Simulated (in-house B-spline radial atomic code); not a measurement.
Orbital energies and mean radii along the 64-electron series, configuration [Kr] 4d10 4f14 5s2 5p2. The effective charge is n√(-2ε), a non-relativistic measure. Computed with an all-electron radial atomic-structure program (B-spline basis): Dirac-Hartree-Fock, average of the configuration, finite nuclei.

For ions that NIST doesn't list, the configuration is carried over from the isoelectronic series.

```json
{"ion": "Mt45+", "Z": "109", "energy of 4d3/2 (Eh)": "-114.55", "mean radius of 4d3/2 (bohr)": "0.26361", "energy of 4f5/2 (Eh)": "-93.069", "mean radius of 4f5/2 (bohr)": "0.25163", "effective charge of 4d3/2": "60.545"}
{"ion": "Ds46+", "Z": "110", "energy of 4d3/2 (Eh)": "-118.62", "mean radius of 4d3/2 (bohr)": "0.25991", "energy of 4f5/2 (Eh)": "-96.664", "mean radius of 4f5/2 (bohr)": "0.24788", "effective charge of 4d3/2": "61.61"}
{"ion": "Rg47+", "Z": "111", "energy of 4d3/2 (Eh)": "-122.76", "mean radius of 4d3/2 (bohr)": "0.2563", "energy of 4f5/2 (Eh)": "-100.32", "mean radius of 4f5/2 (bohr)": "0.24425", "effective charge of 4d3/2": "62.676"}
{"ion": "Cn48+", "Z": "112", "energy of 4d3/2 (Eh)": "?", "mean radius of 4d3/2 (bohr)": "?", "energy of 4f5/2 (Eh)": "?", "mean radius of 4f5/2 (bohr)": "?", "effective charge of 4d3/2": "?"}
{"ion": "Fl50+", "Z": "114", "energy of 4d3/2 (Eh)": "-135.6", "mean radius of 4d3/2 (bohr)": "0.24601", "energy of 4f5/2 (Eh)": "-111.68", "mean radius of 4f5/2 (bohr)": "0.23397", "effective charge of 4d3/2": "65.872"}
{"ion": "Mc51+", "Z": "115", "energy of 4d3/2 (Eh)": "-140.02", "mean radius of 4d3/2 (bohr)": "0.24274", "energy of 4f5/2 (Eh)": "-115.59", "mean radius of 4f5/2 (bohr)": "0.23073", "effective charge of 4d3/2": "66.938"}
{"ion": "Lv52+", "Z": "116", "energy of 4d3/2 (Eh)": "?", "mean radius of 4d3/2 (bohr)": "?", "energy of 4f5/2 (Eh)": "?", "mean radius of 4f5/2 (bohr)": "?", "effective charge of 4d3/2": "?"}
{"ion": "Ts53+", "Z": "117", "energy of 4d3/2 (Eh)": "-149.09", "mean radius of 4d3/2 (bohr)": "0.23644", "energy of 4f5/2 (Eh)": "-123.6", "mean radius of 4f5/2 (bohr)": "0.22453", "effective charge of 4d3/2": "69.071"}
{"ion": "Og54+", "Z": "118", "energy of 4d3/2 (Eh)": "-153.73", "mean radius of 4d3/2 (bohr)": "0.2334", "energy of 4f5/2 (Eh)": "-127.7", "mean radius of 4f5/2 (bohr)": "0.22155", "effective charge of 4d3/2": "70.138"}
```

Fill in the row of Cn48+.

energy of 4d3/2 (Eh): -126.97; mean radius of 4d3/2 (bohr): 0.25279; energy of 4f5/2 (Eh): -104.04; mean radius of 4f5/2 (bohr): 0.24072; effective charge of 4d3/2: 63.741.

Fill in the row of Lv52+.

energy of 4d3/2 (Eh): -144.52; mean radius of 4d3/2 (bohr): 0.23955; energy of 4f5/2 (Eh): -119.56; mean radius of 4f5/2 (bohr): 0.22759; effective charge of 4d3/2: 68.005.

How does the screening of 4d3/2 change?

Z less the effective charge goes from 48.45 at Z = 109 to 47.86 at Z = 118.

Run times: 9 timed runs behind this took 0.6 to 1.1 s of wall time each (median 1 s), on one thread (processor not recorded).
